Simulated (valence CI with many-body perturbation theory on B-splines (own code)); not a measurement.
**Level structure of Cm14+**

Computed by relativistic CI+MBPT: four valence electrons over a frozen Dirac-Fock core [Xe] 4f14 5d10, a basis of 7 s, 7 p, 7 d, 7 f, 4 g, 2 h functions for each j, with the one-electron correlation potential Σ1, the two-electron term Σ2, the three-electron term Σ3, Breit, model QED; selected CI, second order for the rest, scaled by the run's own slope (own B-spline code, finite nucleus).

No measured levels were compared; by estimate terms of the open shell hold to a few per cent of their energy, and close levels can change places; configurations with another count of f electrons can be misplaced by thousands of cm⁻¹. Among the levels kept, up to 290 cm⁻¹ of a level comes from second order outside the variational space, and about a tenth of that is noise between levels of different J, which matters for small intervals.

Levels 181 to 210 of 210, with energies above the lowest level, (6s^2 6p1/2^2) J=0. "Leading %" is the weight of the configuration and term that name the level; weights of strongly mixed levels are sums over their largest components and can fall short. In the jj column 3d3/2^4 stands for four electrons in 3d with j = 3/2. Lifetimes count E1, E2, E3, M1 and M2 decay at the calculated energies, and are blank where another channel may lead or the interval is too uncertain; long ones can be off by a factor of two.

```tsv
No.	Configuration	Term	J	E (eV)	Leading %	Lifetime	g	Leading jj
181	5f³6s	¹D°	2	56.618	25	35.0 ps	0.885	5f5/2 6s 6p1/2 6p3/2 (50 %)
182	5f6s6p²	³D°	1	56.626	54	62.5 ps	0.789	5f5/2 6s 6p1/2 6p3/2 (41 %)
183	5f³6s	³D°	2	56.836	25	45.6 ps	1.030	5f7/2^3 6s (36 %)
184	5f6s6p²	¹F°	3	57.040	32	34.4 ps	0.962	5f5/2 6s 6p1/2 6p3/2 (53 %)
185	5f³6s	¹G°	4	57.124	50	88.2 ps	1.075	5f5/2^2 5f7/2 6s (32 %)
186	5f³6s	¹F°	3	57.378	26	34.9 ps	1.060	5f5/2 6s 6p1/2 6p3/2 (30 %)
187	5f6s6p²	¹D°	2	57.498	42	69.3 ps	0.922	5f7/2 6s 6p1/2 6p3/2 (41 %)
188	5f6s6p²	¹P°	1	57.988	48	39.6 ps	0.804	5f5/2 6s 6p1/2 6p3/2 (43 %)
189	5f6s6p²	¹G°	4	58.011	18	42.1 ps	1.062	5f7/2 6s 6p1/2 6p3/2 (61 %)
190	5f6s6p²	³D°	3	58.368	28	31.7 ps	1.065	5f7/2 6s 6p1/2 6p3/2 (66 %)
191	5f²6s6p	⁵H°	4	58.457	29	127 ps	0.997	5f5/2^2 6s 6p3/2 (70 %)
192	5f6s6p²	¹H°	5	58.506	21	47.2 ps	1.073	5f7/2 6s 6p1/2 6p3/2 (51 %)
193	5f²6s6p	⁵G°	3	58.626	39	304 ps	0.813	5f5/2^2 6s 6p3/2 (86 %)
194	5f6s6p²	³P°	2	58.743	32	32.3 ps	1.223	5f7/2 6s 6p1/2 6p3/2 (77 %)
195	5f²6s6p	⁵H°	5	58.743	23	69.8 ps	1.086	5f5/2^2 6s 6p3/2 (43 %)
196	5f³6s	¹G°	4	58.798	20	23.3 ps	1.101	5f7/2 6s 6p1/2 6p3/2 (63 %)
197	5f6s6p²	³F°	3	59.032	26	21.1 ps	1.123	5f7/2 6s 6p1/2 6p3/2 (78 %)
198	5f²6s6p	⁵H°	6	59.168	40	13.7 ns	1.155	5f5/2 5f7/2 6s 6p3/2 (52 %)
199	5f²6s6p	⁵G°	2	59.211	73	2.26 ns	0.483	5f5/2^2 6s 6p3/2 (82 %)
200	5f³6s	³F°	4	59.633	70	81.2 ps	1.206	5f7/2^3 6s (40 %)
201	5f³6s	³F°	3	59.673	81	368 ps	1.061	5f5/2 5f7/2^2 6s (45 %)
202	5f²6s6p	⁵D°	1	59.695	64	798 ps	1.155	5f5/2^2 6s 6p3/2 (75 %)
203	5f²6s6p	⁵D°	0	59.717	86	9.13 ns		5f5/2^2 6s 6p3/2 (73 %)
204	5f²6s6p	⁵D°	2	59.757	32	1.13 ns	1.112	5f5/2^2 6s 6p3/2 (61 %)
205	5f³6s	³F°	2	59.792	67	295 ps	0.693	5f5/2 5f7/2^2 6s (55 %)
206	5f²6s6p	⁵I°	7	60.083	62	61.5 ns	1.208	5f5/2 5f7/2 6s 6p3/2 (78 %)
207	5f²6s6p	⁵F°	3	60.114	46	1.35 ns	1.252	5f5/2^2 6s 6p3/2 (49 %)
208	5f²6s6p	⁵F°	4	60.300	33	351 ps	1.231	5f5/2^2 6s 6p3/2 (47 %)
209	5f²6s6p	⁵G°	5	60.598	41	518 ps	1.213	5f5/2 5f7/2 6s 6p3/2 (92 %)
210	5f²6s6p	⁵G°	6	60.611	53	827 ps	1.248	5f5/2 5f7/2 6s 6p3/2 (78 %)
```

Where two levels of one J and parity lie close, their mixing, g and order are uncertain.

Time and hardware: the calculation behind this took 4.7 min (wall time) on one thread of Intel Xeon at 2.3 GHz. The host was shared, so the time is rough.
